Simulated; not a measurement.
A set of 12 reactions (group exchange), with CCSD(T)/CBS values in kJ/mol:

```csv
reaction,ΔE
`C[NH][Al]([CH3])[SiH3]` + `OCC(F)(F)F` → `[CH3][Al]([OH])[SiH3]` + `CNCC(F)(F)F`,-73.5
`NC[CH2][ZnH]` + `CCF` → `C[CH](F)[ZnH]` + `CCN`,34.5
`CC[Se][Hf]([Cl])([Cl])[Cl]` + `COC=N` → `CC[Se]C=N` + `C[O][Hf]([Cl])([Cl])[Cl]`,-28.5
`O=[CH][GeH2][SeH]` + `[F][GeH2][F]` → `[F][GeH]([F])[SeH]` + `O=[CH][GeH3]`,2.9
`C[Se]B1CO1` + `CO[SiH3]` → `CO[SiH2][Se]C` + `B1CO1`,-9.0
`[F][In]([F])[F]` + `C#N` → `N#[C][In]([F])[F]` + H–F,10.9
`CP(C)C` + `[SiH3]/C=C/[SiH3]` → `C[SiH2]/C=C/[SiH3]` + `CPC`,-16.5
`[CH3][GeH]([NH2])[OH]` + `BCN=C` → `[BH2][GeH]([CH3])[NH2]` + `C=NCO`,136.0
`C[CH](C)[SnH3]` + `N[SiH2]S` → `N[SiH2][SnH3]` + `CC(C)S`,60.1
`[F][InH][SeH]` + `[SiH3]P` → `P[SiH2][SeH]` + `[F][InH2]`,52.1
`B[SiH]1BS1` + `NC=O` → `B1[SiH2]S1` + `BC(N)=O`,-15.7
`[F][InH][SeH]` + `BOCO` → `OCOB[SeH]` + `[F][InH2]`,53.4
```

Gas-phase electronic energies from the program, PBE0-D4/def2-TZVP geometries. CCSD(T)/CBS is the MP2 limit (def2-TZVPP, def2-QZVPP) plus CCSD(T) − MP2 in def2-TZVPP, frozen cores. This one scheme is used for every species. Double bonds are as drawn, so ΔE can hold a change between cis and trans. DFT in def2-TZVPP. B3LYP here is the variant with VWN-RPA as its local correlation; programs differ in this. def2 core potentials past Kr. For Ge, Hf, In, Se, Sn outer-core shells are correlated without core-valence functions, which leaves a few kJ/mol of doubt a bond. Scalar relativity is left out up to krypton. One conformer a species, not always the lowest. Close contacts that the SMILES don't draw, and that count in the energies: Zn···N 2.48 Å in `NC[CH2][ZnH]`; H···Hf 2.67 Å in `CC[Se][Hf]([Cl])([Cl])[Cl]`; O···B 1.68 Å in `BC(N)=O`.

Q: Give the mean, mean absolute and largest difference (level minus CCSD(T)/CBS, kJ/mol) for: PBE-D4, PBE0-D4, B3LYP-D4, ωB97X-V, B2PLYP, PBE0, HF/def2-TZVPP, MP2/def2-TZVPP, SCS-MP2/def2-TZVPP, CCSD/def2-TZVPP, HF/def2-QZVPP, MP2/def2-QZVPP, SCS-MP2/def2-QZVPP, CCSD/CBS(def2). (Best estimate.)

A: The calculation gave: 
| level | mean | mean absolute | largest |
| --- | --- | --- | --- |
| PBE-D4 | -2.3 | 5.2 | -10.4 |
| PBE0-D4 | -1.7 | 3.5 | -8.9 |
| B3LYP-D4 | -0.7 | 3.9 | 8.5 |
| ωB97X-V | -1.6 | 3.3 | 7.0 |
| B2PLYP | 0.2 | 3.3 | -9.3 |
| PBE0 | -1.8 | 3.6 | -9.8 |
| HF/def2-TZVPP | 2.7 | 6.2 | 14.8 |
| MP2/def2-TZVPP | 1.0 | 4.7 | 8.9 |
| SCS-MP2/def2-TZVPP | 0.8 | 2.9 | 7.8 |
| CCSD/def2-TZVPP | -0.7 | 2.4 | 7.0 |
| HF/def2-QZVPP | 2.9 | 6.7 | 15.0 |
| MP2/def2-QZVPP | 1.3 | 3.8 | 10.3 |
| SCS-MP2/def2-QZVPP | 1.1 | 2.6 | 6.8 |
| CCSD/CBS(def2) | -0.2 | 1.1 | -3.9 |

The largest T1 diagnostic in the set is 0.020, for `B[SiH]1BS1` (customary mark 0.02).

CCSD(T)/CBS is a level of theory with its own doubt, and the functionals carry their triple-zeta basis error, so these figures describe this set and don't rank the functionals.

Wall times of runs on species here (2 to 15 atoms): PBE-D4/def2-TZVPP single point (46 runs), 0.2 to 10 s each on 2 to 4 threads, plus one NVIDIA H100 GPU for 3 of the runs; wB97X-V/def2-TZVPP single point (46 runs), 0.4 to 27 s each on 2 to 4 threads, plus one NVIDIA H100 GPU for 3 of the runs; MP2/def2-QZVPP single point (37 runs), 5 to 53 s each on 2 to 4 threads, plus one NVIDIA H100 GPU for 4 of the runs; PBE0-D4/def2-TZVP vibrational analysis (38 runs), 1.2 s to 3.7 min each on 2 to 4 threads, plus one NVIDIA H100 GPU for 3 of the runs. They ran on various AMD EPYC, Arm Neoverse and Intel Xeon processors (where recorded). Some hosts and some GPUs were shared with other jobs. The program was a development build.
